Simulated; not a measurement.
Two structures of C$_{2}$H$_{8}$OSi, singlet, reached by relaxing down either side of one saddle point (PBE0-D4/def2-TZVP). Energies are electronic, without zero-point energy. Basis: def2-TZVPP and def2-QZVPP; cores frozen in the correlated methods. Extrapolation: Hartree–Fock as exp(−7.88 √X), correlation as X^−2.97. First:

```csv
atom,x (Å),y (Å),z (Å)
Si1,-0.4671,0.5072,0.1059
O2,0.7102,-0.6414,0.0367
C3,1.6446,-0.8282,1.0713
H4,-1.3260,0.2779,1.3056
H5,0.1532,1.8569,0.2578
C6,-1.4530,0.3902,-1.4611
H7,2.2462,0.0733,1.2387
H8,1.1536,-1.0972,2.0142
H9,2.3149,-1.6417,0.7877
H10,-1.9074,-0.5980,-1.5597
H11,-2.2519,1.1362,-1.4654
H12,-0.8174,0.5648,-2.3318
```

Second:

```csv
atom,x (Å),y (Å),z (Å)
Si1,-1.3796,0.6391,0.4619
O2,-0.0704,-0.8509,0.8580
C3,1.3482,-0.6445,0.8104
H4,-0.3355,-1.2177,1.7076
H5,-0.2630,1.6523,0.7381
C6,-1.1119,0.5380,-1.4289
H7,1.5626,-0.2389,-0.1746
H8,1.6551,0.0723,1.5731
H9,1.8615,-1.5991,0.9390
H10,-1.6699,-0.2914,-1.8703
H11,-1.5257,1.4619,-1.8525
H12,-0.0715,0.4788,-1.7618
```

**Question.** Which bonds change from the first to the second?

**Answer.** C₂H₈OSi (CO[SiH2]C) → CH₄Si ([CH3][SiH]) + CH₄O ([CH3][OH]) (still joined by a long Si–O bond); bonds formed: O2–H4; bonds broken: Si1–H4; bonds weakened to dative contacts: Si1–O2.

**Question.** Give the saddle point's structure and its height above each. (To be estimated.)

**Answer.** The calculation gives: 337.1 kJ/mol above the first and 81.9 kJ/mol above the second (CCSD(T) at an estimated basis limit (MP2 extrapolated from triple and quadruple zeta, plus CCSD(T) − MP2 in triple zeta)).
Si1  (-0.914, 0.525, 0.311)
O2  (0.273, -0.938, 0.447)
C3  (1.533, -0.703, 1.058)
H4  (-0.686, -0.822, 1.224)
H5  (0.050, 1.672, 0.459)
C6  (-1.387, 0.536, -1.506)
H7  (2.147, -0.097, 0.387)
H8  (1.417, -0.164, 2.006)
H9  (2.020, -1.661, 1.247)
H10  (-2.010, -0.322, -1.766)
H11  (-1.952, 1.445, -1.734)
H12  (-0.492, 0.529, -2.134)
(Å)

No T1 diagnostic of these runs exceeds 0.014. The restricted Hartree–Fock reference is unstable towards an unrestricted one at one or more of these structures.

Losses and insertions of silylenes and their heavier kin drive the gas-phase chemistry of silicon and germanium vapour deposition.

Labels in which every atom is bracketed show which atoms are joined, not bond orders.

For scale, one of the runs: CCSD(T)/def2-TZVPP, 247 basis functions, launched by `dft run in.yaml --threads 4 --pin off --events-out ev --progress --plain --max-ram 9574MiB`. The run took 110 s on 4 CPU threads of an Arm Neoverse V1 (shared host), with 5.1 GiB of host memory at its peak.
